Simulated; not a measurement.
A set of 12 reactions (substitution), with CCSD(T)/CBS values in kJ/mol:

```
                                                                               reaction     ΔE
                         `C[CH]1[O][SbH]1` + `N=C(N)O` → `CNC(=N)O` + `[CH2]1[O][SbH]1`   43.9
                                               `N[AsH]CO` + `NBF` → `OCNBF` + `N[AsH2]`   24.4
`C[Si](C)(C)[AlH2]` + `C[O][GeH]([OH])[OH]` → `C[O][GeH]([OH])[O]C` + `C[SiH](C)[AlH2]`   95.1
           `C[Si](C)(C)[AlH2]` + `N[Si](O)(F)Cl` → `CO[Si](N)(F)Cl` + `C[SiH](C)[AlH2]`   93.5
                                `CN([SiH3])C=O` + `COC(O)F` → `COC(F)OC` + `O=CN[SiH3]`   20.0
                                                     `CB(F)CO` + HCl → `CB(F)CCl` + H₂O  -39.1
               `[CH3][GeH]([CH3])[SH]` + `NC(O)(F)F` → `COC(N)(F)F` + `[CH3][GeH2][SH]`   82.9
                      `[F][Zn][C]1=CC1` + `[OH][SbH2]` → `[SbH2][O]C1=CC1` + `[F][ZnH]`   74.5
                                      `CC(=O)Oc1ccccc1` + H–F → `Fc1ccccc1` + `CC(=O)O`    0.0
                                                       `CSCCS` + `BO` → `BOCCS` + CH₃SH   41.6
                                           `C=[C](N)[GeH3]` + CH₃OH → `C=C(N)OC` + GeH₄   15.3
                 `C#COC(=O)C=C` + `[NH2][SnH2][OH]` → `C#C[O][SnH2][NH2]` + `C=CC(=O)O`  -62.6
```

Isolated molecules relaxed with PBE0-D4/def2-TZVP; ΔE leaves out vibrations. CCSD(T)/CBS adds triple-zeta CCSD(T) − MP2 to the extrapolated MP2 energy (def2 sets, frozen cores). This one scheme is used for every species. DFT in def2-TZVPP. B3LYP here is the variant with VWN-RPA as its local correlation; programs differ in this. Elements past krypton have def2 core potentials. For As, Ge, Sb, Sn outer-core shells are correlated without core-valence functions, which leaves a few kJ/mol of doubt a bond. Scalar relativity is left out up to krypton. One conformer a species, not always the lowest.

(1) Give the mean, mean absolute and largest difference (level minus CCSD(T)/CBS, kJ/mol) for: PBE-D4, r2SCAN-D4, PBE0-D4, B3LYP-D4, ωB97M-V, r2SCAN, PBE0, CCSD/def2-TZVPP, CCSD(T)/def2-TZVPP, HF/def2-QZVPP, MP2/def2-QZVPP, SCS-MP2/def2-QZVPP, HF/CBS(def2), CCSD/CBS(def2). (Estimate.)

The largest T1 diagnostic in the set is 0.018, for `[F][ZnH]` (customary mark 0.02).

CCSD(T)/CBS is a level of theory with its own doubt, and the functionals carry their triple-zeta basis error, so these figures describe this set and don't rank the functionals.

Answers

(1) The calculation gave: 
```tsv
level	mean	mean absolute	largest
PBE-D4	-4.3	5.7	-21.0
r2SCAN-D4	-4.8	5.9	-16.4
PBE0-D4	-4.0	5.3	-16.6
B3LYP-D4	-6.3	7.3	-19.5
ωB97M-V	-4.6	5.6	-13.4
r2SCAN	-5.2	6.3	-18.1
PBE0	-5.2	6.5	-18.7
CCSD/def2-TZVPP	-3.1	4.3	-8.5
CCSD(T)/def2-TZVPP	-1.9	2.7	4.8
HF/def2-QZVPP	-13.5	15.7	-26.7
MP2/def2-QZVPP	4.1	5.0	9.0
SCS-MP2/def2-QZVPP	0.0	0.7	-2.2
HF/CBS(def2)	-13.6	15.8	-26.8
CCSD/CBS(def2)	-1.1	1.7	-4.0
```

Wall-clock times of runs on species here (2 to 18 atoms): PBE-D4/def2-TZVPP single point (46 runs), 0.2 to 4.4 s each on 2 to 4 threads, plus one NVIDIA H100 GPU for 3 of the runs; B3LYP-D4/def2-TZVPP single point (46 runs), 0.25 to 9.5 s each on 2 to 4 threads, plus one NVIDIA H100 GPU for 3 of the runs; B97M-V/def2-TZVPP single point (38 runs), 0.45 to 16 s each on 2 to 4 threads, plus one NVIDIA H100 GPU for one of the runs; MP2/def2-QZVPP single point (35 runs), 4.1 to 55 s each on 2 to 4 threads, plus one NVIDIA H100 GPU for 3 of the runs; PBE0-D4/def2-TZVP relaxation (46 runs), 0.65 to 95 s each on 2 to 4 threads, plus one NVIDIA H100 GPU for 3 of the runs; PBE0-D4/def2-TZVP vibrational analysis (37 runs), 0.8 s to 5.8 min each on 2 to 4 threads. They ran on various AMD EPYC, Arm Neoverse and Intel Xeon processors (where recorded). Some hosts and some GPUs were shared with other jobs. The program was a development build.
